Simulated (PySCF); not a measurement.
Input of a run (PBE0-D3(BJ)/def2-SVP geometry optimisation, gas phase (PySCF 2.14.0)), started from GFN2-xTB:
```
{"job": {"xc": "PBE0", "basis": "def2-SVP", "d3": "d3bj", "grid": 1, "maxiter": 40, "shake": 0.03, "kind": "geom"}, "charge": 0, "multiplicity": 1}
B      0.061350    -0.075770    -0.095130
N     -0.018690    -0.028070     1.556040
H     -1.022520     0.006370     1.861670
H      0.604370     0.804980     1.885960
H      0.442660    -0.884170     1.849950
C      1.560520     0.025100    -0.515850
H      1.729360     0.011710    -1.586710
H      2.151010    -0.850410    -0.155010
H      2.090550     0.905080    -0.071490
C     -0.798470     1.355550    -0.468450
H     -0.874400     1.478720    -1.549820
H     -0.284940     2.260070    -0.089790
H     -1.902110     1.401760    -0.160460
C     -0.830130    -1.351030    -0.503120
H     -1.818500    -1.417830    -0.152200
H     -0.283130    -2.215050    -0.135020
H     -0.835470    -1.427610    -1.610320
```

Output (energies in Eh, forces in Eh/bohr):
```
step   0  E = -200.77665545  max force = 0.062060
step   1  E = -200.79539895  max force = 0.020518
step   2  E = -200.79699207  max force = 0.002811
step   3  E = -200.79712363  max force = 0.000515
step   4  E = -200.79714223  max force = 0.000504
step   5  E = -200.79715241  max force = 0.000198
optimisation converged
```

Problem. Summarise the run.

Solution. The energy falls by 0.558 eV over 6 energy and gradient evaluations, the largest force component goes from 0.0621 to 2.0e-04 Eh/bohr, and the atoms move by 0.065 Å rms after alignment. The bond that changes most is B1–C10 (ends: boron bonded to 3 C and N; carbon bonded to B and 3 H), which shortens by 0.090 Å. Bonds longer at the end by more than 0.005 Å: 8 of 16; shorter: 7. Among the angles that change most is B1–C14–H16, from 105.4° to 113.5°. Among the dihedrals that turn most is C6–B1–N2–H4, from 48° to 58°. The energy never rose by more than 1e-6 Eh on the way. The first step brought 91 % of the lowering.

Problem. What are the final bond lengths?

Solution. B1–N2 1.670 Å, B1–C6 1.621 Å, B1–C10 1.621 Å, B1–C14 1.621 Å, N2–H3 1.021 Å, N2–H4 1.021 Å, N2–H5 1.021 Å, C6–H7 1.103 Å, C6–H8 1.106 Å, C6–H9 1.106 Å, C10–H11 1.103 Å, C10–H12 1.106 Å, C10–H13 1.106 Å, C14–H15 1.106 Å, C14–H16 1.106 Å, C14–H17 1.103 Å. Numbering counts from 1 in the input's order; the species is B(NH3)Me3 (`CB(C)(C)<-N`).

The run used 130 basis functions and 36 SCF cycles in all.

PBE0-D3(BJ)/def2-SVP frequencies: not computed here.

Cost: the PBE0-D3(BJ)/def2-SVP geometry optimisation behind this (17 atoms in its input) needed 94 s (wall time) on one thread of Intel Xeon at 2.5 GHz, with a peak memory of 0.55 GiB. The host was shared, so the time is rough.
